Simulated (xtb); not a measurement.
xtb input (GFN2-xTB):

```bash
xtb mol.xyz --gfn 2 --sp --chrg 0 --uhf 1
```
mol.xyz:
```
15

C     -2.72378028    -0.33935948    -0.31739054
C     -1.26585241    -0.49221058    -0.73788584
C     -0.36522548     0.59070133    -0.10767951
C      1.04534882     0.47192152    -0.53733746
C      2.09507718     0.06303166     0.33475433
O      1.92864998    -0.21305796     1.52481998
H     -2.82746065    -0.40735749     0.76752068
H     -3.34457610    -1.11873084    -0.76235467
H     -3.12465080     0.62758430    -0.63007032
H     -0.89217291    -1.47482338    -0.44019000
H     -1.18451963    -0.44336704    -1.82757454
H     -0.41812263     0.52390354     0.97959673
H     -0.75309292     1.57236856    -0.40561140
H      1.29869697     0.66435738    -1.57531221
H      3.10329192    -0.00397828    -0.11132979
```

Output:

```
           -------------------------------------------------
          |                Calculation Setup                |
           -------------------------------------------------

           -------------------------------------------------
          |                 G F N 2 - x T B                 |
           -------------------------------------------------

        Reference                      10.1021/acs.jctc.8b01176
      * Hamiltonian:
        H0-scaling (s, p, d)           1.850000    2.230000    2.230000
        zeta-weighting                 0.500000
      * Dispersion:
        s8                             2.700000
        a1                             0.520000
        a2                             5.000000
        s9                             5.000000
      * Repulsion:
        kExp                           1.500000    1.000000
        rExp                           1.000000
      * Coulomb:
        alpha                          2.000000
        third order                    shell-resolved
        anisotropic                    true
        a3                             3.000000
        a5                             4.000000
        cn-shift                       1.200000
        cn-exp                         4.000000
        max-rad                        5.000000

          ...................................................
          :                      SETUP                      :
          :.................................................:
          :  # basis functions                  33          :
          :  # atomic orbitals                  33          :
          :  # shells                           21          :
          :  # electrons                        35          :
          :  max. iterations                   250          :
          :  Hamiltonian                  GFN2-xTB          :
          :  restarted?                      false          :
          :  GBSA solvation                  false          :
          :  PC potential                    false          :
          :  electronic temp.          300.0000000     K    :
          :  accuracy                    1.0000000          :
          :  -> integral cutoff          0.2500000E+02      :
          :  -> integral neglect         0.1000000E-07      :
          :  -> SCF convergence          0.1000000E-05 Eh   :
          :  -> wf. convergence          0.1000000E-03 e    :
          :  Broyden damping             0.4000000          :
          :  net charge                          0          :
          :  unpaired electrons                  1          :
          ...................................................

 iter      E             dE          RMSdq      gap      omega  full diag
   1    -19.4717148 -0.194717E+02  0.429E+00    4.59       0.0  T
   2    -19.5203706 -0.486558E-01  0.210E+00    4.43       1.0  T
   3    -19.5228113 -0.244063E-02  0.143E+00    4.42       1.0  T
   4    -19.5275395 -0.472826E-02  0.234E-01    4.42       1.0  T
   5    -19.5280779 -0.538376E-03  0.107E-01    4.37       1.0  T
   6    -19.5281558 -0.779020E-04  0.509E-02    4.40       1.0  T
   7    -19.5281604 -0.460667E-05  0.195E-02    4.39       1.3  T
   8    -19.5281612 -0.741804E-06  0.446E-03    4.40       5.8  T
   9    -19.5281612 -0.688335E-07  0.209E-03    4.40      12.4  T
  10    -19.5281612 -0.274359E-08  0.473E-04    4.40      54.6  T
  11    -19.5281612 -0.845066E-09  0.181E-04    4.40     142.5  T

   *** convergence criteria satisfied after 11 iterations ***

         #    Occupation            Energy/Eh            Energy/eV
      -------------------------------------------------------------
         1        2.0000           -0.6934261             -18.8691
       ...           ...                  ...                  ...
        12        2.0000           -0.4915716             -13.3763
        13        2.0000           -0.4697531             -12.7826
        14        2.0000           -0.4626331             -12.5889
        15        2.0000           -0.4566152             -12.4251
        16        2.0000           -0.4406718             -11.9913
        17        2.0000           -0.3950836             -10.7508
        18        1.0000           -0.3710294             -10.0962 (HOMO)
        19                         -0.2095075              -5.7010 (LUMO)
        20                          0.0608602               1.6561
        21                          0.0997055               2.7131
        22                          0.1075750               2.9273
        23                          0.1265701               3.4441
       ...                                ...                  ...
        33                          0.5589562              15.2100
      -------------------------------------------------------------
                  HL-Gap            0.1615219 Eh            4.3952 eV
             Fermi-level           -0.3366625 Eh           -9.1611 eV

 SCC (total)                   0 d,  0 h,  0 min,  0.006 sec
 SCC setup                      ...        0 min,  0.000 sec (  1.440%)
 Dispersion                     ...        0 min,  0.000 sec (  0.977%)
 classical contributions        ...        0 min,  0.000 sec (  0.406%)
 integral evaluation            ...        0 min,  0.001 sec ( 13.867%)
 iterations                     ...        0 min,  0.003 sec ( 50.507%)
 molecular gradient             ...        0 min,  0.002 sec ( 30.816%)
 printout                       ...        0 min,  0.000 sec (  1.754%)

         :::::::::::::::::::::::::::::::::::::::::::::::::::::
         ::                     SUMMARY                     ::
         :::::::::::::::::::::::::::::::::::::::::::::::::::::
         :: total energy             -19.278128065216 Eh    ::
         :: gradient norm              0.017718818412 Eh/a0 ::
         :: HOMO-LUMO gap              4.395233411304 eV    ::
         ::.................................................::
         :: SCC energy               -19.528156418624 Eh    ::
         :: -> isotropic ES            0.026746136263 Eh    ::
         :: -> anisotropic ES          0.003020649611 Eh    ::
         :: -> anisotropic XC          0.009264127410 Eh    ::
         :: -> dispersion             -0.007777065028 Eh    ::
         :: repulsion energy           0.250028353408 Eh    ::
         :: add. restraining           0.000000000000 Eh    ::
         :: total charge               0.000000000000 e     ::
         :::::::::::::::::::::::::::::::::::::::::::::::::::::

           -------------------------------------------------
          |                Property Printout                |
           -------------------------------------------------

    * Orbital Energies and Occupations

         #    Occupation            Energy/Eh            Energy/eV
      -------------------------------------------------------------
         1        2.0000           -0.6934261             -18.8691
       ...           ...                  ...                  ...
         6        2.0000           -0.5676453             -15.4464
         7        2.0000           -0.5528922             -15.0450
         8        2.0000           -0.5249129             -14.2836
         9        2.0000           -0.5202310             -14.1562
        10        2.0000           -0.5165170             -14.0551
        11        2.0000           -0.4999749             -13.6050
        12        2.0000           -0.4915716             -13.3763
        13        2.0000           -0.4697531             -12.7826
        14        2.0000           -0.4626331             -12.5889
        15        2.0000           -0.4566152             -12.4251
        16        2.0000           -0.4406718             -11.9913
        17        2.0000           -0.3950836             -10.7508
        18        1.0000           -0.3710294             -10.0962 (HOMO)
        19                         -0.2095075              -5.7010 (LUMO)
        20                          0.0608602               1.6561
        21                          0.0997055               2.7131
        22                          0.1075750               2.9273
        23                          0.1265701               3.4441
        24                          0.1408199               3.8319
        25                          0.1481632               4.0317
        26                          0.1616478               4.3987
        27                          0.2038938               5.5482
        28                          0.2102452               5.7211
        29                          0.2387812               6.4976
       ...                                ...                  ...
        33                          0.5589562              15.2100
      -------------------------------------------------------------
                  HL-Gap            0.1615219 Eh            4.3952 eV
             Fermi-level           -0.3366625 Eh           -9.1611 eV

     #   Z          covCN         q      C6AA      α(0)
     1   6 C        3.750    -0.105    22.564     6.775
     2   6 C        3.800    -0.044    21.356     6.580
     3   6 C        3.803    -0.052    21.513     6.603
     4   6 C        2.888    -0.032    28.793     8.797
     5   6 C        2.759     0.184    24.050     8.031
     6   8 O        0.857    -0.365    20.992     6.143
     7   1 H        0.924     0.044     2.394     2.420
     8   1 H        0.924     0.044     2.399     2.422
     9   1 H        0.924     0.039     2.462     2.454
    10   1 H        0.924     0.044     2.390     2.418
    11   1 H        0.924     0.038     2.478     2.462
    12   1 H        0.924     0.076     2.022     2.224
    13   1 H        0.924     0.067     2.114     2.274
    14   1 H        0.925     0.050     2.323     2.383
    15   1 H        0.923     0.011     2.874     2.651

 Mol. C6AA /au·bohr⁶  :       1818.242438
 Mol. C8AA /au·bohr⁸  :      39586.918958
 Mol. α(0) /au        :         64.635638

Wiberg/Mayer (AO) data.
largest (>0.10) Wiberg bond orders for each atom

 ---------------------------------------------------------------------------
     #   Z sym  total        # sym  WBO       # sym  WBO       # sym  WBO
 ---------------------------------------------------------------------------
     1   6 C    3.995 --     2 C    1.019     9 H    0.987     7 H    0.987
                             8 H    0.982
     2   6 C    3.990 --     1 C    1.019    11 H    0.978    10 H    0.978
                             3 C    0.944
     3   6 C    3.991 --     4 C    1.104    12 H    0.968     2 C    0.944
                            13 H    0.932
     4   6 C    3.649 --     5 C    1.284     3 C    1.104    14 H    0.973
                             6 O    0.185
     5   6 C    3.953 --     6 O    1.703     4 C    1.284    15 H    0.937
     6   8 O    1.980 --     5 C    1.703     4 C    0.185
     7   1 H    0.998 --     1 C    0.987
     8   1 H    0.997 --     1 C    0.982
     9   1 H    0.998 --     1 C    0.987
    10   1 H    0.998 --     2 C    0.978
    11   1 H    0.999 --     2 C    0.978
    12   1 H    0.994 --     3 C    0.968
    13   1 H    0.994 --     3 C    0.932
    14   1 H    0.998 --     4 C    0.973
    15   1 H    0.999 --     5 C    0.937
 ---------------------------------------------------------------------------

Topologies differ in total number of bonds
Writing topology from bond orders to xtbtopo.mol

molecular dipole:
                 x           y           z       tot (Debye)
 q only:       -0.857       0.291      -1.043
   full:       -0.771       0.349      -1.295       3.932
molecular quadrupole (traceless):
                xx          xy          yy          xz          yz          zz
 q only:        0.657       1.119       1.786      -5.268       0.634      -2.443
Note: The following floating-point exceptions are signalling: IEEE_UNDERFLOW_FLAG IEEE_DENORMAL
normal termination of xtb
  q+dip:        1.176       0.780       1.564      -6.524       0.228      -2.739
   full:        0.811       1.306       2.661      -6.470       0.835      -3.472

           -------------------------------------------------
          | TOTAL ENERGY              -19.278128065216 Eh   |
          | GRADIENT NORM               0.017718818412 Eh/α |
          | HOMO-LUMO GAP               4.395233411304 eV   |
           -------------------------------------------------

------------------------------------------------------------------------
------------------------------------------------------------------------
 total:
 SCF:
```
